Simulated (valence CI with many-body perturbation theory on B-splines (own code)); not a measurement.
# E1 transitions of Md LXXI

Computed by valence CI with perturbative core correlation (CI+MBPT): three valence electrons over a frozen Dirac-Fock core [Ar] 3d10, a basis of 11 s, 11 p, 10 d, 8 f, 5 g, 2 h functions for each j, with the one-electron correlation potential Σ1 (screened to all orders), the two-electron term Σ2, the three-electron term Σ3, Breit, model QED; selected single and double excitations, second order for the rest, scaled by the run's own slope (own B-spline code, finite nucleus).

The last digits are not significant, and no measured levels were compared; by estimate large intervals hold to a few tenths of a per cent, small ones and those within an open d or f shell to about a per cent.

Lines 51 to 100 of 573 in falling wavelength, among levels below 167.87 Ry, chosen from the strongest by gf and those to the six lowest levels. Wavelengths and rates use the calculated energies. Electric multipoles are in the length gauge, E1 and E2 with the static RPA response of the core. Weak lines are less certain than strong ones. Lines between different terms over intervals too small for the method are left out, as are lines whose strength nearly cancels. Where a level lies close to another of its J and parity, the split of strength between their lines is uncertain. The highest levels of a list are the least certain.

Levels are named by their leading jj configuration (3d3/2^4 stands for four electrons in 3d with j = 3/2), which in mixed levels can hold well under half, so a name can repeat and another be missing. Letters in brackets count levels of one name in rising energy.

| λ vac (nm) | Upper | Lower | A (s⁻¹) | log gf | Branch % |
| --- | --- | --- | --- | --- | --- |
| 6.433 | (4p1/2 4p3/2 4f7/2) J=11/2 | (4s 4p3/2 4f7/2) J=11/2 | 6.20e+10 | -0.34 | 1.2 |
| 6.427 | (4p1/2^2 4p3/2) J=3/2 | (4s 4p1/2 4p3/2) J=5/2 | 1.43e+11 | -0.45 | 3.2 |
| 6.376 | (4p1/2 4p3/2^2) J=5/2 | (4s 4p3/2^2) J=5/2 | 6.72e+10 | -0.61 | 0.7 |
| 6.311 | (4p1/2 4p3/2 4d5/2) J=9/2 | (4s 4p3/2 4d5/2) J=9/2 | 6.40e+10 | -0.42 | 1.3 |
| 6.301 | (4p1/2 4p3/2 4d3/2) J=5/2 [b] | (4s 4p3/2 4d3/2) J=7/2 | 1.09e+11 | -0.41 | 0.6 |
| 5.994 | (4p1/2^2 4p3/2) J=3/2 | (4s 4p1/2 4p3/2) J=3/2 [a] | 3.73e+10 | -1.09 | 0.8 |
| 5.667 | (4s 4p1/2 4d3/2) J=3/2 [a] | (4s 4p1/2 4p3/2) J=3/2 [b] | 4.45e+10 | -1.07 | 9.3 |
| 5.340 | (4s 4p1/2 4d3/2) J=5/2 | (4s 4p1/2 4p3/2) J=3/2 [b] | 1.20e+10 | -1.51 | 11.4 |
| 5.244 | (4s 4p1/2 4d3/2) J=3/2 [a] | (4s 4p1/2 4p3/2) J=5/2 | 1.52e+10 | -1.60 | 3.2 |
| 5.040 | (4p1/2 4d3/2 4d5/2) J=9/2 | (4p1/2 4p3/2 4d5/2) J=9/2 | 9.03e+10 | -0.46 | 6.6 |
| 4.962 | (4s 4p1/2 4d3/2) J=5/2 | (4s 4p1/2 4p3/2) J=5/2 | 5.65e+10 | -0.90 | 53.7 |
| 4.952 | (4s 4p1/2 4d3/2) J=3/2 [a] | (4s 4p1/2 4p3/2) J=3/2 [a] | 1.51e+10 | -1.65 | 3.1 |
| 4.935 | (4p1/2 4d3/2 4f5/2) J=9/2 | (4p1/2 4d3/2 4d5/2) J=9/2 | 6.83e+10 | -0.60 | 37.5 |
| 4.911 | (4s 4p1/2 4d3/2) J=1/2 | (4s 4p1/2 4p3/2) J=3/2 [b] | 5.10e+09 | -2.43 | 0.0 |
| 4.832 | (4s 4p1/2 4d3/2) J=3/2 [b] | (4s 4p1/2 4p3/2) J=3/2 [b] | 1.20e+10 | -1.77 | 0.1 |
| 4.701 | (4s 4p1/2 4d3/2) J=5/2 | (4s 4p1/2 4p3/2) J=3/2 [a] | 1.48e+09 | -2.53 | 1.4 |
| 4.699 | (4s^2 4d3/2) J=3/2 | (4s^2 4p3/2) J=3/2 | 3.05e+10 | -1.39 | 0.2 |
| 4.521 | (4s 4p1/2 4d3/2) J=3/2 [b] | (4s 4p1/2 4p3/2) J=5/2 | 8.40e+08 | -2.99 | 0.0 |
| 4.429 | (4s 4d5/2 4f7/2) J=7/2 [a] | (4s 4d5/2^2) J=7/2 | 1.05e+11 | -0.61 | 5.8 |
| 4.365 | (4s 4p1/2 4d3/2) J=1/2 | (4s 4p1/2 4p3/2) J=3/2 [a] | 1.66e+10 | -2.02 | 0.1 |
| 4.336 | (4s 4p3/2 4f7/2) J=7/2 [b] | (4s 4p3/2 4d5/2) J=5/2 [b] | 1.89e+11 | -0.37 | 1.8 |
| 4.305 | (4p1/2 4p3/2 4f7/2) J=7/2 [b] | (4p1/2 4p3/2 4d5/2) J=5/2 [b] | 1.38e+11 | -0.51 | 1.6 |
| 4.302 | (4s 4p1/2 4d3/2) J=3/2 [b] | (4s 4p1/2 4p3/2) J=3/2 [a] | 3.37e+10 | -1.43 | 0.2 |
| 4.300 | (4s 4d5/2 4f7/2) J=9/2 [a] | (4s 4d5/2^2) J=9/2 | 1.46e+11 | -0.39 | 8.4 |
| 4.292 | (4p1/2 4p3/2 4f7/2) J=9/2 [b] | (4p1/2 4p3/2 4d5/2) J=7/2 [b] | 1.66e+11 | -0.34 | 3.3 |
| 4.286 | (4s 4p3/2 4f7/2) J=3/2 | (4s 4p3/2 4d5/2) J=1/2 | 2.97e+11 | -0.48 | 22.7 |
| 4.278 | (4s 4d5/2 4f7/2) J=3/2 [a] | (4s 4d5/2^2) J=3/2 | 2.71e+11 | -0.53 | 13.1 |
| 4.247 | (4p1/2 4p3/2 4f7/2) J=3/2 | (4p1/2 4p3/2 4d5/2) J=1/2 | 2.45e+11 | -0.58 | 4.5 |
| 4.227 | (4p1/2 4p3/2 4f7/2) J=5/2 [b] | (4p1/2 4p3/2 4d5/2) J=3/2 [b] | 2.36e+11 | -0.42 | 3.2 |
| 4.224 | (4s 4p3/2 4f7/2) J=9/2 [a] | (4s 4p3/2 4d5/2) J=7/2 [a] | 1.71e+11 | -0.34 | 9.8 |
| 4.223 | (4s 4d3/2 4f7/2) J=7/2 [b] | (4s 4d3/2 4d5/2) J=5/2 [b] | 2.57e+11 | -0.26 | 2.0 |
| 4.206 | (4s 4d5/2 4f7/2) J=5/2 [a] | (4s 4d5/2^2) J=5/2 | 3.57e+11 | -0.25 | 18.0 |
| 4.205 | (4s 4d3/2 4f7/2) J=5/2 [b] | (4s 4d3/2 4d5/2) J=3/2 [b] | 2.14e+11 | -0.47 | 1.6 |
| 4.205 | (4s 4d3/2 4f7/2) J=3/2 | (4s 4d3/2 4d5/2) J=1/2 | 3.59e+11 | -0.42 | 2.6 |
| 4.189 | (4s 4p1/2 4f7/2) J=7/2 [b] | (4s 4p1/2 4d5/2) J=5/2 [b] | 4.31e+11 | -0.04 | 77.2 |
| 4.188 | (4s 4p1/2 4f7/2) J=5/2 | (4s 4p1/2 4d5/2) J=3/2 | 5.40e+11 | -0.07 | 75.4 |
| 4.181 | (4s 4p3/2 4f7/2) J=5/2 [b] | (4s 4p3/2 4d5/2) J=3/2 [b] | 3.14e+11 | -0.31 | 2.8 |
| 4.167 | (4s 4p3/2 4f7/2) J=7/2 [a] | (4s 4p3/2 4d5/2) J=5/2 [a] | 2.44e+11 | -0.29 | 8.0 |
| 4.163 | (4s 4d5/2 4f7/2) J=1/2 | (4s 4d5/2^2) J=1/2 | 6.07e+11 | -0.50 | 28.1 |
| 4.163 | (4s 4p3/2 4f7/2) J=5/2 [a] | (4s 4p3/2 4d5/2) J=3/2 [a] | 3.65e+11 | -0.24 | 16.6 |
| 4.141 | (4s 4d5/2 4f7/2) J=11/2 [a] | (4s 4d5/2^2) J=9/2 | 1.12e+11 | -0.46 | 7.9 |
| 4.138 | (4s^2 4f7/2) J=7/2 | (4s^2 4d5/2) J=5/2 | 5.54e+11 | 0.06 | 99.9 |
| 4.134 | (4s 4d3/2 4f7/2) J=5/2 [b] | (4s 4d3/2 4d5/2) J=5/2 [b] | 1.48e+11 | -0.64 | 1.1 |
| 4.134 | (4s 4d5/2 4f7/2) J=3/2 [b] | (4s 4d5/2^2) J=1/2 | 4.41e+11 | -0.35 | 18.9 |
| 4.129 | (4p1/2^2 4f7/2) J=7/2 | (4p1/2^2 4d5/2) J=5/2 | 4.09e+11 | -0.08 | 57.7 |
| 4.129 | (4s 4d5/2 4f7/2) J=5/2 [b] | (4s 4d5/2^2) J=3/2 | 7.99e+11 | 0.09 | 33.7 |
| 4.125 | (4s 4p1/2 4f7/2) J=7/2 [a] | (4s 4p1/2 4d5/2) J=5/2 [a] | 4.95e+11 | 0.00 | 96.6 |
| 4.117 | (4s 4d3/2 4f7/2) J=7/2 [b] | (4s 4d3/2 4d5/2) J=7/2 [b] | 1.19e+11 | -0.62 | 0.9 |
| 4.115 | (4s 4p1/2 4f7/2) J=9/2 | (4s 4p1/2 4d5/2) J=7/2 | 4.09e+11 | 0.02 | 86.8 |
| 4.110 | (4p1/2 4p3/2 4f7/2) J=7/2 [a] | (4p1/2 4p3/2 4d5/2) J=5/2 [a] | 2.83e+11 | -0.24 | 5.0 |

Timing: the run behind this took 3 min of wall time on one thread of Arm Neoverse N1. The host was shared with other jobs.
